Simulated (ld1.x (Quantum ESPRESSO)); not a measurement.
Pseudopotential generation for Pa (Z = 91): RRKJ, BLYP, scalar-relativistic.

```
Element                 : protactinium
Generator               : ld1.x (Quantum ESPRESSO) 7.5
Type                    : norm-conserving RRKJ (Kleinman–Bylander form)
Functional              : BLYP
Relativity              : scalar-relativistic
Frozen core             : [Xe] 4f14 5d10
Valence charge          : 13
Reference configuration : 5f2 6s2 6p6 6d1 7s2 7p0
Partial waves           : 6s (bound): rc 2.50 bohr; 6p (bound): rc 2.65 bohr; 5f (bound): rc 1.15 bohr; 6d (bound): rc 2.75 bohr
Local potential         : the d channel
Core correction         : Bessel-smoothed model core inside 0.80 bohr
rho0                    : 0.001
```

Occupied shells without a wave of their own: 7s. They enter only through the test configuration that unscreens the potential, and ld1.x also counts them in the model core charge.

All-electron outer shells of the reference configuration (BLYP, scalar-relativistic, ld1.x):

```json
{"shell": "5p", "level (eV)": "-196.62", "outermost node (bohr)": "0.41", "outermost maximum (bohr)": "0.71"}
{"shell": "5d", "level (eV)": "-92.81", "outermost node (bohr)": "0.43", "outermost maximum (bohr)": "0.82"}
{"shell": "6s", "level (eV)": "-45.49", "outermost node (bohr)": "0.80", "outermost maximum (bohr)": "1.39"}
{"shell": "6p", "level (eV)": "-22.17", "outermost node (bohr)": "0.91", "outermost maximum (bohr)": "1.65"}
{"shell": "7s", "level (eV)": "-4.02", "outermost node (bohr)": "1.79", "outermost maximum (bohr)": "3.54"}
{"shell": "6d", "level (eV)": "-2.20", "outermost node (bohr)": "1.10", "outermost maximum (bohr)": "2.49"}
{"shell": "5f", "level (eV)": "-2.12", "outermost node (bohr)": "0.45", "outermost maximum (bohr)": "1.11"}
{"shell": "7p", "level (eV)": "-1.05", "outermost node (bohr)": "2.27", "outermost maximum (bohr)": "5.15"}
```

Problem. Does the generator finish with these settings?

Solution. Yes, a potential is produced.

Problem. Estimate the cutoffs (Ry, on a coarse ladder) from which the occupation-weighted sum of valence levels, in a spherical-Bessel basis at the reference potential, stays within 10 and 1 mRy of its value at 400 Ry.

Solution. 100 Ry and 120 Ry.

Problem. Does the potential have ghost states?

Solution. No extra level below or beside the all-electron valence levels (s, p, f, d tested).

Problem. Which valence shell sets the plane-wave cutoff?

Solution. 5f: its level needs 110 Ry to come within 1 mRy, against 25 Ry for 6s.

No test is counted, since the test run did not reproduce the reference configuration.

ld1.x takes every shell without a wave as core, so the model core holds the 7s electrons as well and exchange and correlation see them twice. This cancels in the reference configuration, but the file is broken for other ones, and its errors say nothing about a proper core correction.

Cost: the run behind this took 19 s on one thread (processor not recorded).
